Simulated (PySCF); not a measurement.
Calculation: B3LYP-D3(BJ)/def2-TZVP run with PySCF.

```python
import json, numpy as np
from pyscf import gto, dft
from fastk import lowrank_exchange
atoms = """
B     -0.148220     0.550204     0.294200
N      0.169811    -0.634492     0.169401
H      0.427856    -1.587001     0.069929
H     -0.449447     1.671288     0.412292
"""
def scf(charge, spin, dm0=None):
    mol = gto.M(atom=atoms, basis='def2-tzvp', ecp={}, charge=charge, spin=spin, verbose=4, max_memory=1680)
    mf = dft.KS(mol, xc='b3lyp').density_fit(auxbasis="def2-universal-jkfit")
    mf.disp = 'd3bj'
    mf.grids.level = 3
    mf.conv_tol = 1e-8
    mf.max_cycle = 60
    mf.kernel(dm0)
    if not mf.converged:
        mf = mf.newton().run(mf.mo_coeff, mf.mo_occ).undo_soscf()
    return mf
mf = scf(0, 0)
lowrank_exchange(mf)  # same exchange matrices as the stock routine, built faster for response steps
e, occ = np.ravel(mf.mo_energy), np.ravel(mf.mo_occ)
ev = 27.211386245988
occupied, empty = np.sort(e[occ > 0]) * ev, np.sort(e[occ == 0]) * ev
print("highest occupied levels (eV):", np.round(occupied[-6:], 3))
print("lowest empty levels (eV):", np.round(empty[:6], 3))
res = dict(converged=bool(mf.converged), energy=mf.e_tot, dispersion=float(mf.get_dispersion()) if mf.do_disp() else 0.0, nlc=bool(mf.do_nlc()), nao=mf.mol.nao, cycles=mf.cycles,
           occupied=occupied[-8:].tolist(), empty=empty[:8].tolist(), dipole=mf.dip_moment().tolist(), s2=float(mf.spin_square()[0]),
           mulliken=mf.mulliken_pop(verbose=3)[1].tolist(), meta_lowdin=mf.mulliken_meta(verbose=3)[1].tolist())
mf.grids = dft.gen_grid.Grids(mf.mol).set(level=1).build()  # coarser grid for the response steps
res["stable_to_uks"] = bool(mf.stability(internal=False, external=True, return_status=True)[3])
json.dump(res, open("result.json", "w"))
```

Output (fastk is a local helper that only speeds up exchange builds; the second block of atomic charges is the meta-Löwdin one):

```
nuclear repulsion = 23.9126817550928
number of shells = 30
number of NR pGTOs = 108
number of NR cGTOs = 74
basis = def2-tzvp
ecp = {}

******** <class 'pyscf.df.df_jk.DFRKS'> ********
method = DFRKS
initial guess = minao
damping factor = 0
level_shift factor = 0
DIIS = <class 'pyscf.scf.diis.CDIIS'>
diis_start_cycle = 1
diis_space = 8
diis_damp = 0
SCF conv_tol = 1e-08
SCF conv_tol_grad = None
SCF max_cycles = 60
direct_scf = False
XC library pyscf.dft.libxc version 7.1.2
    S. Lehtola, C. Steigemann, M. J. T. Oliveira, and M. A. L. Marques,  SoftwareX 7, 1–5 (2018)
XC functionals = b3lyp
    P. J. Stephens, F. J. Devlin, C. F. Chabalowski, and M. J. Frisch,  J. Phys. Chem. 98, 11623 (1994)
radial grids:
    Treutler-Ahlrichs [JCP 102, 346 (1995); DOI:10.1063/1.469408] (M4) radial grids

becke partition: Becke, JCP 88, 2547 (1988); DOI:10.1063/1.454033
grids dens level: 3
symmetrized grids: False
small_rho_cutoff = 0
Initial guess from minao.
tot grids = 47568
******** <class 'pyscf.df.df.DF'> ********
auxbasis = def2-universal-jkfit
Calc dispersion correction with DFTD3.
Parameters: xc=b3lyp, version=d3bj, atm=False
init E= -80.8838071600953
  HOMO = -0.372536936254889  LUMO = -0.0370354047759527  gap/eV = 9.12946
cycle= 1 E= -80.7856444918584  delta_E= 0.0982  |g|= 0.517  |ddm|= 1.52
  HOMO = -0.197061386668631  LUMO = 0.0584927071962791  gap/eV = 6.95398
cycle= 2 E= -80.6034312089032  delta_E= 0.182  |g|= 1.01  |ddm|= 0.675
  HOMO = -0.301916397269736  LUMO = 0.026283350333854  gap/eV = 8.93077
cycle= 3 E= -80.8392726062817  delta_E= -0.236  |g|= 0.143  |ddm|= 0.489
  HOMO = -0.308358798637682  LUMO = 0.0155269681016839  gap/eV = 8.81338
cycle= 4 E= -80.8449192631525  delta_E= -0.00565  |g|= 0.0203  |ddm|= 0.112
  HOMO = -0.304921050211676  LUMO = 0.0186277549827465  gap/eV = 8.80421
cycle= 5 E= -80.8450301653826  delta_E= -0.000111  |g|= 0.00246  |ddm|= 0.0151
  HOMO = -0.305435546949511  LUMO = 0.018505574608929  gap/eV = 8.81489
cycle= 6 E= -80.8450317706632  delta_E= -1.61e-06  |g|= 0.000245  |ddm|= 0.00165
  HOMO = -0.305438778384194  LUMO = 0.0185194600373337  gap/eV = 8.81535
cycle= 7 E= -80.8450317865578  delta_E= -1.59e-08  |g|= 1.15e-05  |ddm|= 0.000192
  HOMO = -0.305438210344108  LUMO = 0.0185188855072334  gap/eV = 8.81532
cycle= 8 E= -80.8450317865941  delta_E= -3.64e-11  |g|= 1.51e-06  |ddm|= 1.22e-05
  HOMO = -0.305438355948885  LUMO = 0.0185190181182565  gap/eV = 8.81533
Extra cycle  E= -80.8450317865915  delta_E= 2.59e-12  |g|= 3.25e-06  |ddm|= 2.78e-06
converged SCF energy = -80.8450317865915
highest occupied levels (eV): [-183.677  -22.521  -15.012  -12.24    -8.311   -8.311]
lowest empty levels (eV): [0.504 0.504 0.968 2.079 2.431 4.21 ]
Calc dispersion correction with DFTD3.
Parameters: xc=b3lyp, version=d3bj, atm=False
Dipole moment(X, Y, Z, Debye):  0.00938, -0.02118, -0.00087
 ** Mulliken atomic charges  **
charge of    0B =     -0.09608
charge of    1N =     -0.21647
charge of    2H =      0.25541
charge of    3H =      0.05714
 ** Mulliken atomic charges  **
charge of    0B =      0.03893
charge of    1N =     -0.36169
charge of    2H =      0.27314
charge of    3H =      0.04963
tot grids = 15248
rhf_real2complex: lowest eigs of H = [0.24664339 0.26881973 0.27005525]
<class 'pyscf.df.df_jk.DFRKS'> wavefunction is stable in the real -> complex stability analysis
rhf_external: lowest eigs of H = [0.16042601 0.19419314 0.19419547]
<class 'pyscf.df.df_jk.DFRKS'> wavefunction is stable in the RHF/RKS -> UHF/UKS stability analysis
```

Cost: very roughly 4 core-seconds.
